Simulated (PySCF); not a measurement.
Calculated NMR data

Theoretical values (PySCF 2.14.0 with density-fitted response routines): σ from GIAO-PBE0/pcSseg-1, coordinates at the GFN2-xTB level. No solvent model, single conformer, non-relativistic Hamiltonian, rapidly exchanging positions averaged.

References, each an isolated molecule treated in the same way: TMS for ¹H (σref 31.72), ¹³C (σref 186.93). Splittings of carbon signals by F and P are missing where no couplings were computed. Where no couplings were computed, multiplicities follow the n + 1 count of equivalent neighbours, and m marks all less simple cases (inequivalent or close neighbours, rings, F or P nearby). Shifts are as computed. Against solution values, carbons near 30 ppm lie about +3 ppm off and those near 130 ppm about +5 ppm; carbons on Cl a further +6 ppm. Of 1211 compounds with measured shifts, 218 miss one by over three times the rms of a fit or turn the order of signals round; such compounds aren't used in these exercises. Carbons bonded to Cl come out too deshielded.

**1.** SMILES O=P(OC)(OC)O[SiH3], C2H9O4PSi. ¹H NMR (400 MHz, computed): δ 5.04 (m, 3H), 3.98 (m, 6H). ¹³C{¹H} NMR (computed): δ 54.5.

**2.** 3-chloroanisole (c1(Cl)cccc(OC)c1, C7H7ClO). ¹H NMR (400 MHz, computed): δ 7.49 (m, 1H), 7.14 (d, 1H), 7.07 (d, 1H), 6.74 (s, 1H), 3.92 (s, 3H). ¹³C{¹H} NMR (computed): δ 167.4 (C), 146.5 (C), 135.5 (CH), 125.9 (CH), 121.6 (CH), 114.0 (CH), 55.9 (CH3).

**3.** SMILES CO[C@]1(C(C)=O)C[SiH2]1, C5H10O2Si. ¹H NMR (400 MHz, computed): δ 3.43 (s, 3H), 3.11 (m, 1H), 2.86 (m, 1H), 2.49 (s, 3H), 2.13 (m, 1H), 1.49 (m, 1H). ¹³C{¹H} NMR (computed): δ 213.4, 79.3, 56.9, 24.4, 13.7.

Cost: 3 timed runs behind this (PBE0/pcSseg-1 NMR shielding; inputs of 16 to 18 atoms) took 32 s to 1.7 min of wall time each, on one thread of Arm Neoverse V2 or Intel Xeon at 2.5 GHz (where recorded). Some hosts were shared, so the times are rough.
